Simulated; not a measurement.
Reaction (SMILES): C[Si]([O])(O)O → [CH2][Si](O)(O)O
Geometries: B3LYP-D3(BJ)/def2-TZVP minima from the program, one conformer each, not searched for the lowest.

Quantity: isomerisation energy (electronic energy difference), in kcal/mol. Cores are frozen in the correlated levels unless marked. Open shells are spin-unrestricted. Spin-orbit coupling is left out. Non-relativistic. Basis-set limits of correlation are two-point, X^-3; Hartree-Fock from the larger set. The bracket is a focal-point correction in the basis named.

| level | program | isomerisation energy (kcal/mol) |
|---|---|---|
| HF/cc-pV(D+d)Z | unnamed code | -8.4 |

Q: What does RI-MP2/CBS(cc-pV(T+d)Z,cc-pV(Q+d)Z)+[CCSD(T)-MP2]/cc-pV(T+d)Z give?

A: -19.8 kcal/mol, so HF/cc-pV(D+d)Z differs from it by 11.4 kcal/mol.
